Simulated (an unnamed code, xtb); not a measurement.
Two structures of AlFGeH3Si+

Structure a is a singlet given by its coordinates and structure b is a singlet given by its coordinates. Both are isolated ions in the gas phase, relaxed with BLYP-D3(BJ)/def2-SVP.

a (Å):

| atom | x (Å) | y (Å) | z (Å) |
| --- | --- | --- | --- |
| Al | -0.8165 | -0.3322 | -2.3532 |
| F | -2.1257 | -1.3391 | -2.3950 |
| Ge | 0.7638 | 1.5164 | -2.6604 |
| Si | 0.9562 | 0.5745 | -0.4233 |
| H | -0.9470 | 1.5132 | -2.1898 |
| H | -0.0485 | 0.4400 | 0.6887 |
| H | 2.3055 | 0.0940 | 0.0090 |

Close contacts (Å): Al1–F2 1.65, Al1–Ge3 2.45, Al1–Si4 2.77, Ge3–Si4 2.43, Al1–H5 1.86, Ge3–H5 1.77, Si4–H6 1.50, Si4–H7 1.50.

b (Å):

```xyz
7

Al   -0.7651    2.3905   -0.7592
F    -0.8692    3.8432   -1.5413
Ge   -0.5832    0.0842    0.5140
Si    0.5061   -0.8112   -1.5808
H     1.2010   -2.0786   -1.2067
H    -0.7730   -1.0832   -2.3376
H     1.3725    0.1236   -2.3643
```

Close contacts (Å): Al1–F2 1.65, Al1–Ge3 2.64, Ge3–Si4 2.53, Si4–H5 1.49, Si4–H6 1.51, Si4–H7 1.50.

Task: Estimate which is lower in electronic energy at CCSD(T)/def2-SVP + ΔMP2/def2-TZVPP, and by roughly how much.

Result: Too close to call at this level: CCSD(T)/def2-SVP + ΔMP2/def2-TZVPP gives E(b) − E(a) = +3.62 kJ/mol.

How the difference moves with the method:

| level | geometry | E(b) − E(a) (kJ/mol) | departure from the last row (kJ/mol) | job, with rough time for the two |
| --- | --- | --- | --- | --- |
| BLYP-D3(BJ)/def2-SVP | BLYP-D3(BJ)/def2-SVP | −10.95 | −14.57 | optimisation, 56 s |
| HF/def2-SVP | BLYP-D3(BJ)/def2-SVP | −58.80 | −62.42 | part of the CCSD(T) run |
| MP2/def2-SVP | BLYP-D3(BJ)/def2-SVP | +5.17 | +1.55 | part of the CCSD(T) run |
| CCSD(T)/def2-SVP | BLYP-D3(BJ)/def2-SVP | −6.24 | −9.86 | single point |
| CCSD(T)/def2-SVP + ΔMP2/def2-TZVPP | BLYP-D3(BJ)/def2-SVP | +3.62 |  | single point, 29 s |

The largest departure from CCSD(T)/def2-SVP + ΔMP2/def2-TZVPP is that of HF/def2-SVP, 62.42 kJ/mol. Levels run at GFN2-xTB geometries aren't shown. The last row adds to CCSD(T) the change of the MP2 difference between the two basis sets, here +9.86 kJ/mol.

With harmonic frequencies from BLYP-D3(BJ)/def2-SVP (ideal gas, rigid rotor, one conformer each, 298.15 K, 1 atm): on the last row, ΔE + ΔZPE = +6.03 kJ/mol. A mode under 50 cm⁻¹ makes harmonic enthalpies and free energies unreliable, so none is given.

The correlated steps freeze 20 core orbitals; the filled d shell of Ge is correlated, in a basis made for valence electrons. Run with the unnamed code; the last row on 1 thread of Intel(R) Xeon(R) 6975P-C (Granite Rapids) on a shared host.

Timing: 15 timed runs behind this (inputs of 7 atoms) needed 0.24 to 44 s of wall time each (median 7.5 s), on one thread of Intel Xeon 6975P-C (Granite Rapids). The machines were shared, and the unnamed code was a development build.
